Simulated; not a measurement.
Consider the atomization: `C[C]1=C[CH2][AlH]1` → Al• + 4 C• + 7 H•.

Isolated molecules relaxed with PBE0-D4/def2-TZVP; ΔE leaves out vibrations. CCSD(T)/CBS is the MP2 limit (def2-TZVPP, def2-QZVPP) plus CCSD(T) − MP2 in def2-TZVPP, frozen cores. This one scheme is used for every species, atoms too. DFT in def2-TZVPP. No spin–orbit coupling; open shells (•) take unrestricted orbitals. Spin–orbit coupling would lower the free atoms: a little for Al, C.

```csv
level,ΔE (kcal/mol),difference from CCSD(T)/CBS
PBE-D4,1146.6,26.1
r2SCAN-D4,1127.7,7.2
PBE,1141.1,20.6
PBE0,1127.1,6.6
CCSD/def2-TZVPP,1078.6,-41.9
HF/def2-QZVPP,840.0,-280.5
MP2/def2-QZVPP,1127.9,7.4
SCS-MP2/def2-QZVPP,1122.7,2.2
HF/CBS(def2),840.2,-280.3
MP2/CBS(def2),1138.4,17.9
CCSD(T)/CBS,1120.5,0
```

Largest T1 diagnostic among the species: 0.018.

In def2-TZVPP, CCSD(T) changes the Hartree–Fock value by +256.2 kcal/mol (the triples alone add +16.5 kcal/mol) and MP2 changes it by +274.0 kcal/mol; breaking electron pairs costs correlation energy, which Hartree–Fock lacks. The D4 term adds +8.9 kcal/mol with B3LYP and +4.7 kcal/mol with PBE0; it sums over pairs of atoms, weighted by their polarisabilities, and B3LYP, whose exchange is more repulsive, gets the larger term.

B3LYP here is the variant with VWN-RPA as its local correlation; programs differ in this.

For atomizations the MP2-based limit and the directly extrapolated one differ by several kJ/mol either way, and by 10 to 25 for some Ge, Se and Sn compounds, so smaller differences from it don't rank the levels.

Wall times of runs on species here (12 atoms): PBE-D4/def2-TZVPP single point, 2.5 s; PBE0-D4/def2-TZVPP single point, 2.9 s; r2SCAN-D4/def2-TZVPP single point, 4.9 s; MP2/def2-QZVPP single point, 24 s; PBE0-D4/def2-TZVP relaxation, 33 s; CCSD(T)/def2-TZVPP single point, 2 min. They ran on 4 threads of Arm Neoverse V1. The hosts were shared, and the program was a development build.
